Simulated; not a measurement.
Rn4+, 82 electrons, occupied as [Hg] 6p2.

Calculated with a radial shooting solver on a logarithmic mesh with Libxc functionals: Dirac Kohn-Sham, LDA (Slater exchange, Perdew-Wang correlation), spin-unpolarised, spherical densities, finite nucleus; open shells fill j = l - 1/2 first; Fermi nuclear charge, rms radius 5.6915 fm.

Energy parts (eV):
total: -642084.04
kinetic: 760388.09
electron-nucleus: -1632466.65
Hartree: 241164.21
exchange-correlation: -11169.68

Orbitals (lengths in bohr, moments of r in powers of bohr; r(max) is where P^2 peaks):
orbital  occ.  eigenvalue (eV)   <1/r>    r(max)      <r^2>
1s1/2       2        -98323.77   109.1  0.009134  0.0003158
2s1/2       2        -17925.50   27.22   0.05370   0.004703
2p1/2       2        -17263.53   27.19   0.03890   0.003280
2p3/2       4        -14515.94   21.08   0.04709   0.004454
3s1/2       2        -4427.608   9.959    0.1512    0.03043
3p1/2       2        -4124.136   9.878    0.1404    0.02749
3p3/2       4        -3502.838   8.269    0.1569    0.03374
3d3/2       4        -3004.408   8.174    0.1212    0.02554
3d5/2       6        -2874.204   7.828    0.1257    0.02722
4s1/2       2        -1087.042   4.252    0.3382     0.1439
4p1/2       2        -952.8652   4.146    0.3347     0.1447
4p3/2       4        -796.4202   3.588    0.3676     0.1745
4d3/2       4        -577.7853   3.400    0.3570     0.1778
4d5/2       6        -548.6253   3.279    0.3668     0.1877
4f5/2       6        -262.8959   2.975    0.3181     0.1936
4f7/2       8        -255.8464   2.930    0.3226     0.1991
5s1/2       2        -243.3595   1.826    0.7201     0.6615
5p1/2       2        -194.4639   1.711    0.7478     0.7378
5p3/2       4        -161.4146   1.506    0.8221     0.8990
5d3/2       4         -90.9797   1.258    0.9193      1.257
5d5/2       6         -86.4650   1.214    0.9463      1.337
6s1/2       2         -61.4173  0.7479     1.606      3.407
6p1/2       2         -48.3490  0.6620     1.777      4.268
6p3/2       0         -43.0513  0.5957     1.961      5.131
7s1/2       0         -25.1456  0.3692     3.404      13.78
5f5/2       0         -24.3847  0.6180     1.619      5.171
5f7/2       0         -24.1368  0.6074     1.652      5.316

The highest occupied level is 6p1/2 at -48.349 eV. Summed over all electrons, <r^2> = 41.21 bohr^2, which gives a Langevin (diamagnetic) susceptibility term of -32.6 x 10^-6 cm^3/mol. The density falls to 0.001 e/bohr^3 at r = 3.44 bohr. The electron density at the nucleus is 3.744e+06 e/bohr^3.

Run time: the run behind this took 0.28 s of wall time on one thread of Intel Xeon Platinum 8259CL. The host was shared, so the time is rough.
